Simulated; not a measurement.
The terbium ion Tb3+, 62 electrons, occupied as [Kr] 4d10 4f8 5s1 5p6 6s1 (not the ground configuration). Method: scalar-relativistic Kohn-Sham, r2SCAN, spin-polarised, spherical densities, finite nucleus; open shells are filled with parallel spins first (spin-orbit coupling, left out, can overturn this in heavy ions); meta-GGA in the generalised Kohn-Sham scheme; Fermi nuclear charge, rms radius 5.06 fm; computed with a radial shooting solver on a logarithmic mesh with Libxc functionals.

Unscreened Slater integrals over Kohn-Sham orbitals (eV). They are taken over the spin-up orbitals. Empty in this configuration: 5d.

F0(6s,6s): 8.2261
F0(6s,4f): 10.628
G3(6s,4f): 0.46329
F0(6s,5p): 9.9836
G1(6s,5p): 0.88776
F0(6s,5s): 10.161
G0(6s,5s): 0.52147
F0(6s,5d): 9.4063
G2(6s,5d): 2.4551
F0(4f,4f): 31.509
F2(4f,4f): 14.976
F4(4f,4f): 9.3943
F6(4f,4f): 6.7577
F0(4f,5p): 20.146
F2(4f,5p): 7.0519
G2(4f,5p): 3.5808
G4(4f,5p): 2.8052
F0(4f,5s): 22.324
G3(4f,5s): 4.1593
F0(4f,5d): 15.509
F2(4f,5d): 4.1569
F4(4f,5d): 2.0784
G1(4f,5d): 1.9156
G3(4f,5d): 1.6003
G5(4f,5d): 1.2322
F0(5p,5p): 16.829
F2(5p,5p): 9.1141
F0(5p,5s): 17.872
G1(5p,5s): 12.040
F0(5p,5d): 13.939
F2(5p,5d): 6.8852
G1(5p,5d): 8.1565
G3(5p,5d): 5.0636
F0(5s,5s): 19.203
F0(5s,5d): 14.457
G2(5s,5d): 5.3120
F0(5d,5d): 12.244
F2(5d,5d): 6.4335
F4(5d,5d): 4.2808

Derived for the open shells (J is the average intra-shell exchange parameter used in DFT+U). 4f: F4/F2 = 0.627, F6/F2 = 0.451, J = (286 F2 + 195 F4 + 250 F6)/6435 = 1.213 eV.

The run behind this needed 0.22 s of wall time on one thread (processor not recorded).
